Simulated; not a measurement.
In2+, configuration [Ar] 3d10 4s2 4p4 4d10 5s1 6s2 (not the ground configuration). All-electron calculation, scalar-relativistic Kohn-Sham, XLYP, spin-polarised, spherical densities, finite nucleus; open shells are filled with parallel spins first (spin-orbit coupling, left out, can overturn this in heavy ions); Fermi nuclear charge, rms radius 4.6156 fm. Program: a radial shooting solver on a logarithmic mesh with Libxc functionals.

Normalised radial functions P(r) = r R(r), r in bohr:

r         4d down    5p up  6s down
0.00187    0.0000   0.0011   0.0176
0.002534   0.0000   0.0018   0.0226
0.003434   0.0001   0.0031   0.0286
0.004617   0.0001   0.0052   0.0353
0.006257   0.0003   0.0088   0.0428
0.00848    0.0008   0.0149   0.0499
0.0114     0.0018   0.0243   0.0550
0.01545    0.0041   0.0393   0.0558
0.02094    0.0093   0.0615   0.0483
0.02838    0.0203   0.0914   0.0288
0.03816    0.0418   0.1255  -0.0034
0.05171    0.0839   0.1563  -0.0459
0.07008    0.1575   0.1634  -0.0830
0.09422    0.2671   0.1221  -0.0892
0.1277     0.4088   0.0133  -0.0415
0.1731     0.5313  -0.1381   0.0531
0.2327     0.5403  -0.2415   0.1303
0.3153     0.3323  -0.1875   0.1055
0.4274    -0.1159   0.0566  -0.0442
0.5746    -0.6400   0.3225  -0.1899
0.7787    -1.0028   0.3587  -0.1579
1.055     -1.0032   0.0369   0.0831
1.419     -0.7231  -0.4315   0.3082
1.923     -0.3701  -0.7376   0.2635
2.606     -0.1276  -0.6769  -0.0987
3.504     -0.0275  -0.3879  -0.4969
4.749     -0.0030  -0.1330  -0.5567
6.436     -0.0001  -0.0230  -0.2932
8.653     0.0000  -0.0018  -0.0790
11.73     0.0000  0.0000  -0.0083

4d down: eigenvalue -57.066 eV, 1 radial node at r = 0.399 bohr, <r> = 1.08 bohr, 90 % of the charge inside 1.65 bohr. 5p up (empty): eigenvalue -25.901 eV, 3 radial nodes at r = 0.131, 0.403, 1.08 bohr, <r> = 2.38 bohr, 90 % of the charge inside 3.44 bohr. 6s down: eigenvalue -12.829 eV, 5 radial nodes at r = 0.0371, 0.147, 0.396, 0.965, 2.43 bohr, <r> = 4.43 bohr, 90 % of the charge inside 6.19 bohr.

Run time: the calculation behind this took 0.43 s of wall time on one thread (processor not recorded).
